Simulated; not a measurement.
The numbers below are computed, except where a source is named.
Q: These are the eigenvalues of the occupied orbitals of an atom or ion with whole-number occupations (hartree). Code: a radial shooting solver on a logarithmic mesh with Libxc functionals. Model: Dirac Kohn-Sham, LB94 model potential, spin-unpolarised, spherical densities, finite nucleus; Fermi nuclear charge, rms radius of each element as measured or else 0.836 A^(1/3) + 0.57 fm.

| orbital | eigenvalue |
|---|---|
| 1s1/2 | -5653.594 |
| 2s1/2 | -1216.637 |
| 2p1/2 | -1185.038 |
| 2p3/2 | -944.6495 |
| 3s1/2 | -418.5281 |
| 3p1/2 | -403.9383 |
| 3p3/2 | -345.4839 |
| 3d3/2 | -323.0259 |
| 3d5/2 | -311.8291 |
| 4s1/2 | -198.5407 |
| 4p1/2 | -191.9579 |
| 4p3/2 | -172.1338 |
| 4d3/2 | -162.2230 |

Which element is it, and in what charge state? The configuration may be excited. Open shells, if any, fill j = l - 1/2 first.

A: Z = 102, nobelium, charge +64: No64+ in [Kr] 4d2. The list shows which subshells hold electrons but not how many an open one holds; the 1s level, -5653.6 hartree, gives Z - s = 106.3 by -(Z - s)^2/2, which with screening and relativity narrows Z to a few neighbours, and the depths of the outer levels then fix element, charge and occupations together.

Cost: the run behind this took 0.11 s of wall time on one thread (processor not recorded).
